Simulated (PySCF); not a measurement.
Level of theory: PBE0-D3(BJ)/def2-TZVP (PySCF). Isolated molecules, 0 K electronic values unless said otherwise. One relaxed conformer stands for a flexible species; it need not be the lowest. Excitations are Tamm–Dancoff values on a coarser integration grid. The basis has no diffuse functions, so Rydberg states are missing or too high.

Reference species (SMILES): `[H]/B=C/N=B` (neutral, multiplicity 1).

```
Property                  Result
----------------------  --------
T1 excitation (TDA)      1.90 eV
LUMO                    -1.72 eV
S1 oscillator strength     0.000
```

Changed species: `B(B)C#N`.

**Question.** Predict the effect on the T1 excitation (TDA), LUMO and S1 oscillator strength.

**Answer.** the T1 excitation (TDA) goes up by 1.75 eV, to 3.65 eV; the LUMO falls by 1.30 eV, to -3.02 eV; the S1 oscillator strength hardly moves.
